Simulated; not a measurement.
Species: GaOH$_{3}$, charge 0, singlet. GaOH3 (SMILES [OH][GaH2]).
B3LYP-D3(BJ)/def2-TZVP minimum from the program:
```xyz
5

Ga    -0.2199    -0.2889     0.0206
H      0.0733    -1.3063     1.1612
H     -1.3413    -0.3245    -1.0713
O      0.9170     1.1054    -0.0033
H      0.7497     1.7443    -0.7028
```

Total energies in hartree. Radicals and triplets start from unrestricted determinants; spin-orbit coupling is neglected. Correlated methods leave the cores frozen (noble-gas shells, and filled d and f shells in the p block). No relativity. Where a partner has so few electrons that a lower coupled-cluster level is exact, that level stands in.

```tsv
species	HF/cc-pVTZ	CCSD(T)/cc-pVTZ	HF/cc-pVQZ	CCSD(T)/cc-pVQZ	CCSDT(Q)/cc-pVTZ
1: GaOH3 (SMILES [GaH2][OH])	-1999.93988	-2000.30076	-1999.95075	-2000.33507	-2000.30169
2: Ga (doublet)	-1923.26189	-1923.30928	-1923.26422	-1923.31345	-1923.30958
3: H (doublet)	-0.49981	-0.49981	-0.49995	-0.49995	-0.49981
4: O (triplet)	-74.81176	-74.97396	-74.81729	-74.99357	-74.97430
```

Question: Work out the atomisation energy (electronic, to ground-state atoms) in kJ/mol: take Hartree-Fock from cc-pVQZ, extrapolate the CCSD(T) correlation energy as X^-3 (X = 3, 4), and add CCSDT(Q) - CCSD(T) in cc-pVTZ. 1 hartree = 2625.5 kJ/mol.

Answer: 
Species 1: correlation (64·(-0.38432) - 27·(-0.36088))/37 = -0.40142; step -0.00093; E1 = -1999.95075 + (-0.40142) + (-0.00093) = -2000.35310
Species 2: correlation (64·(-0.04923) - 27·(-0.04739))/37 = -0.05057; step -0.00030; E2 = -1923.26422 + (-0.05057) + (-0.00030) = -1923.31509
Species 3: correlation (64·(0.00000) - 27·(0.00000))/37 = 0.00000; step +0.00000; E3 = -0.49995 + (0.00000) + (+0.00000) = -0.49995
Species 4: correlation (64·(-0.17628) - 27·(-0.16220))/37 = -0.18655; step -0.00034; E4 = -74.81729 + (-0.18655) + (-0.00034) = -75.00418
-1·E1 +1·E2 +3·E3 +1·E4 = 0.53398 hartree = 1402.0 kJ/mol.
